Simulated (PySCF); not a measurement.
## Dipole moment and polarisability of Cu(IH)Ph

Cu(IH)Ph, C₉H₉CuN₂ (singlet state).
Geometry (PBE0-D3(BJ)/def2-SVP, Å), atoms numbered from 1 in this order:
```xyz
21
C9H9CuN2 angstrom
Cu    -0.0012   -0.0157    0.4422
C     -0.0006   -0.0309    2.3624
N      0.0876   -1.0866    3.2029
C      0.0491   -0.7199    4.5304
C     -0.0660    0.6342    4.5374
N     -0.0936    1.0157    3.2138
H      0.1702   -2.0364    2.8644
H      0.1076   -1.4325    5.3479
H     -0.1298    1.3376    5.3621
H     -0.1739    1.9692    2.8849
C     -0.0063    0.0089   -1.4736
C     -1.1938   -0.1106   -2.2245
C     -1.2086   -0.0904   -3.6208
C     -0.0166    0.0527   -4.3299
C      1.1803    0.1741   -3.6251
C      1.1759    0.1517   -2.2287
H     -2.1538   -0.2247   -1.7078
H     -2.1563   -0.1865   -4.1603
H     -0.0205    0.0697   -5.4235
H      2.1241    0.2866   -4.1681
H      2.1396    0.2497   -1.7157
```

Level: CAM-B3LYP/def2-SVPD (PySCF), static field, nuclei fixed, core orbitals frozen in the response. The polarisability tensor in these axes (au):

```
x   121.51   2.07   0.05
y     2.07 107.53  -1.25
z     0.05  -1.25 204.96
```

Question: Diagonalise the tensor; give its mean and Δα, where Δα² is half the sum of the squared differences of the eigenvalues.

Answer: Principal values 107.22, 121.81 and 204.98 au; mean 144.67 au = 21.44 Å³ = 23.85 × 10⁻⁴⁰ C²·m²/J; Δα = 91.34 au (63 % of the mean).

Question: What is the dipole moment, and where does it point?

Answer: (0.00, -0.10, 10.28) D, 10.28 D in size, pointing from the negative to the positive side. Measured along this direction, the outermost atoms are H19 at the negative end and H8 and H9 at the positive end.

Question: What are the principal values of the traceless quadrupole moment, Θ = ½Σq(3rr − r²1), about the centre of nuclear charge?

Answer: -14.25, -1.30, 15.55 D·Å. The values depend on the origin, since the dipole doesn't vanish. The electronic extent ⟨r²⟩ about the same centre is 3722 bohr², a root-mean-square distance of 3.14 Å for the 106 electrons.

Question: Find the Langevin capture rate constant for H3+ (3.023 u) meeting this molecule (208.006 u), k = 2.342 × 10⁻⁹ cm³/s × √(α in Å³ / reduced mass in u).

Answer: The reduced mass is 2.98 u, so k = 6.28 × 10⁻⁹ cm³/s. The formula leaves out the permanent dipole, which adds to the capture rate.

Question: What would n − 1 = 2πNα be for an ideal gas of these molecules at 298.15 K and 1 atm, electronic part alone?

Answer: N = p/kT = 2.4615 × 10¹⁹ cm⁻³, so n − 1 = 2π × N × 21.44 × 10⁻²⁴ cm³ = 3316 × 10⁻⁶ at long wavelengths, for an ideal gas.

Question: Directions of the eigenvectors, and the extent of the frame along each?

Answer: Largest value along (0.00, -0.01, 1.00), where the nuclei span 10.79 Å; middle along (0.99, 0.14, 0.00), 4.32 Å; least along (-0.14, 0.99, 0.01), 4.01 Å. The response follows the extents in order.

Isolated species at its PBE0-D3(BJ)/def2-SVP geometry, gas phase.

Run time: the TDDFT CAM-B3LYP/def2-SVPD run behind this (21 atoms in its input) took 8.5 min of wall time on one thread of Intel Xeon at 2.5 GHz, with a peak memory of 2 GiB. The host was shared with other jobs, which can slow a run.
